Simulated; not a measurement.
Program: an electronic-structure code.

Input file:

```yaml
crystal:
  periodic: [false, false, false]
  atoms:
    - { symbol: Al, position_ang: [-0.078506, -0.11761, -0.265323] }
    - { symbol: F, position_ang: [-0.122651, 0.055453, 1.419949] }
    - { symbol: H, position_ang: [1.322002, -0.117777, -0.99433] }
    - { symbol: "N", position_ang: [-1.634697, -0.330628, -1.099809] }
    - { symbol: H, position_ang: [-2.553972, -0.340108, -0.656395] }
    - { symbol: H, position_ang: [-1.726075, -0.414552, -2.113477] }
    - { symbol: Cl, position_ang: [-0.124304, 3.072229, 2.221857] }
    - { symbol: H, position_ang: [-0.111897, 1.765793, 2.057729] }
basis:
  gaussian: { orbitals: "6-31G*" }
hamiltonian:
  xc: blyp
neb:
  order_check: false
  images: 7
  f_tol: 0.03
  max_iterations: 8
  final_atoms:
    - { symbol: Al, position_ang: [-0.08511255, 0.50659602, -0.14541645] }
    - { symbol: F, position_ang: [-0.13447058, 0.00793828, 1.84655064] }
    - { symbol: H, position_ang: [1.3439816, -0.02631046, -0.56356964] }
    - { symbol: "N", position_ang: [-1.59170077, -0.02857423, -0.94571627] }
    - { symbol: H, position_ang: [-1.65411062, -0.84456557, -1.55538397] }
    - { symbol: H, position_ang: [-2.49925943, 0.43057716, -0.86852689] }
    - { symbol: Cl, position_ang: [-0.22024421, 2.56480443, 0.705609] }
    - { symbol: H, position_ang: [5.81081656, 6.96233437, 8.09665459] }
  initial_path: idpp
```

Command:

```bash
$ dft run input.yaml --threads 2 --pin off --max-ram 3072MiB --backend cpu --events-out ev --progress --plain --runs-dir out
```

Problem. What happens when this is run, and what is wrong with the input?

Solution. One atom of the last end point was typed 6 Å (or 6 cell lengths) along each axis away from where it belongs. The program accepted the input, but its numbers aren't properties of this system. The calculation hadn't finished when its time ran out.

```
NEB end point (image 0): max|allowed force component| = 1.230e-2 eV/Å (the criterion of neb.relax_end_points is 1.000e-2)
WARN: NEB end point (image 8): max|allowed force component| = 3.451e0 eV/Å (the criterion of neb.relax_end_points is 1.000e-2). That is over neb.f_tol: it is no minimum, so the barrier can be far off. Relax it first
NEB iter   1: max|band force component| = 4.465e0 eV/Å  barrier→ = 6.0479 eV  barrier← = 0.6122 eV  Δτ_max = 0.2000 Å  (1436 SCF iters)
NEB iter   2: max|band force component| = 3.406e0 eV/Å  barrier→ = 5.6126 eV  barrier← = 0.1769 eV  Δτ_max = 0.2000 Å  (554 SCF iters)
NEB iter   3: max|band force component| = 3.344e0 eV/Å  barrier→ = 5.4357 eV  barrier← = 0.0000 eV  Δτ_max = 0.2000 Å  (568 SCF iters)
NEB iter   4: max|band force component| = 1.995e0 eV/Å  barrier→ = 5.4357 eV  barrier← = 0.0000 eV  Δτ_max = 0.2000 Å  (678 SCF iters)
NEB iter   5: max|band force component| = 1.042e1 eV/Å  barrier→ = 5.4357 eV  barrier← = 0.0000 eV  Δτ_max = 0.1020 Å  (517 SCF iters)
Error: SIGTERM received: run cancelled behind 882 evaluations of the mean field
```

Cost: the BLYP/6-31G* path search behind this (8 atoms in its input) was stopped at its time limit after 90 s of wall time on 2 threads of Arm Neoverse V1, with a peak memory of 0.16 GiB. The host was shared, and the program was a development build.
